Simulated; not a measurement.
The gradient vanishes at this geometry of S(SiH3)2 (point group C2v).

```xyz
9

S     -0.0111     0.4743    -1.3723
Si     1.6227     0.1512    -0.0092
H      1.4651     0.9782     1.2265
H      1.7197    -1.2876     0.3857
H      2.8556     0.5614    -0.7428
Si    -1.6236    -0.1331    -0.0828
H     -2.8712     0.0160    -0.8880
H     -1.4618    -1.5558     0.3485
H     -1.6953     0.7321     1.1345
```
Charge 0, spin multiplicity 1.

### Question
A frequency calculation with PBE/def2-TZVP, restricted follows. What does it show?

### Answer
Minimum. Vibrational wavenumbers (cm⁻¹): 44, 90, 124, 471, 502, 571 (the lowest ones).
